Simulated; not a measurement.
Problem. The hassium ion Hs5+, configuration [Rn] 5f14 6d3. Calculated with a radial shooting solver on a logarithmic mesh with Libxc functionals: scalar-relativistic Kohn-Sham, PBE, spin-unpolarised, spherical densities, point nucleus. Some entries of the table are withheld. Estimate them.

orbital,occ.,eigenvalue (eV),<1/r> (bohr^-1),<r^2> (bohr^2)
1s,2,-175219.9,173.9,0.0001580
2s,2,-35088.07,(1),0.002312
2p,6,-26880.58,29.84,0.002341
3s,2,-9339.780,14.66,0.01500
3p,6,-7141.825,11.65,0.01764
3d,10,(2),10.55,0.01498
4s,2,-2648.182,6.402,0.06728
4p,6,-1937.615,5.268,0.08397
4d,10,-1401.912,4.727,0.09056
4f,14,-889.2766,4.376,0.08288
5s,2,-699.9429,3.007,0.2640
5p,6,-466.9546,2.477,0.3520
5d,10,-275.7713,2.104,0.4593
6s,2,-162.7623,1.333,(3)
6p,6,-103.1480,1.033,(4)
5f,14,-100.3142,(5),0.7423
6d,3,-56.6645,(6),3.237

Solution. 
(1) 2s <1/r> (bohr^-1): 40.92
(2) 3d eigenvalue (eV): -5735.621
(3) 6s <r^2> (bohr^2): 1.149
(4) 6p <r^2> (bohr^2): 1.780
(5) 5f <1/r> (bohr^-1): 1.634
(6) 6d <1/r> (bohr^-1): 0.7478

The calculation behind this took 0.28 s of wall time on one thread (processor not recorded).
